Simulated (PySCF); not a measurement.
FHMg. Atoms are numbered in the order given.

```xyz
3

Mg     0.0000     0.0000     0.6431
H      0.0000     0.0000     2.3323
F      0.0000     0.0000    -1.1166
```
Charge 0, spin multiplicity 1.

Geometry optimised at r2SCAN-D4/def2-TZVPD.

Level of theory: PySCF with B3LYP/def2-TZVPD.

ESP charges are fitted to the potential on shells at 1.4 to 2.0 van der Waals radii. Atomic charges (e):

```json
[
 {"atom": "Mg1", "IAO": "1.43", "ESP fit": "1.03", "meta-Löwdin": "[?]"},
 {"atom": "H2", "IAO": "-0.53", "ESP fit": "-0.43", "meta-Löwdin": "[?]"},
 {"atom": "F3", "IAO": "-0.90", "ESP fit": "-0.60", "meta-Löwdin": "[?]"}
]
```

**Question.** Complete the blanks. (The exact figures need the calculation; the answer reports its results.)

**Answer.** 
- Mg1, meta-Löwdin: 1.34
- H2, meta-Löwdin: -0.46
- F3, meta-Löwdin: -0.88
